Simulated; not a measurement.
`[Br][Zn][Br]` + HCl → `[Cl][Zn][Br]` + HBr at 500 K and 1 bar (ligand exchange at a Zn–Br bond).

Computed with an electronic-structure code on PBE0-D4/def2-TZVP structures; ΔE is electronic, products minus reactants. CCSD(T)/CBS is the MP2 limit (def2-TZVPP, def2-QZVPP) plus CCSD(T) − MP2 in def2-TZVPP, frozen cores. This one scheme is used for every species. For Br outer-core shells are correlated without core-valence functions, which leaves a few kJ/mol of doubt a bond. Scalar relativity is left out up to krypton.

| species | CCSD(T)/CBS energy (Eh) | H − E (kJ/mol) | S (J/(mol·K)) |
| --- | --- | --- | --- |
| `[Br][Zn][Br]` | -6925.13790 | 31.8 | 331.3 |
| HCl | -460.38127 | 32.5 | 201.9 |
| `[Cl][Zn][Br]` | -4811.59312 | 32.1 | 324.9 |
| HBr | -2573.91920 | 30.5 | 213.7 |

H − E and S are ideal-gas, rigid-rotor, harmonic terms from PBE0-D4/def2-TZVP. 1 Eh = 2625.50 kJ/mol, R = 8.31446 J/(mol·K).

Problem. By hand: ΔE, ΔH, ΔS and ΔG.

Solution. ΔE = (-4811.59312) + (-2573.91920) − (-6925.13790) − (-460.38127) = 0.00685 Eh = 18.0 kJ/mol. Δ(H − E) = 32.1 + 30.5 − 31.8 − 32.5 = -1.7, so ΔH = 16.3 kJ/mol. ΔS = 324.9 + 213.7 − 331.3 − 201.9 = 5.4 J/(mol·K). ΔG = 16.3 − 500 × (5.4)/1000 = 13.6 kJ/mol.

Problem. By hand: the equilibrium constant, and the temperature at which ΔG would vanish if ΔH and ΔS stayed fixed.

Solution. log₁₀ K = −ΔG/(RT ln 10) = -1.4. ΔG = 0 at ΔH/ΔS = 3019 K, far beyond where these terms or the molecules hold.

The number of gas molecules stays the same, so ΔS is small and ΔH decides. A doubt of 5 kJ/mol in ΔE shifts log₁₀ K by 0.5 here. These are equilibria of isolated gas molecules and say nothing of rates. Largest T1 diagnostic: 0.011 (customary marks: 0.02 for closed shells, 0.045 for open ones).

Wall times of runs on species here (2 to 3 atoms): CCSD(T)/def2-TZVPP single point (2 runs), 0.25 to 0.89 s each on 2 threads; PBE0-D4/def2-TZVPP single point (4 runs), 0.2 to 3.3 s each on 2 to 4 threads; CCSD(T)/def2-QZVPP single point (2 runs), 0.95 to 6.5 s each on 2 threads; PBE0-D4/def2-TZVP relaxation (4 runs), 0.65 to 16 s each on 2 to 4 threads; PBE0-D4/def2-TZVP vibrational analysis (4 runs), 1.5 to 23 s each on 2 to 4 threads. They ran on AMD EPYC 7R13 or Arm Neoverse V2 (where recorded). Some hosts were shared, and the program was a development build.
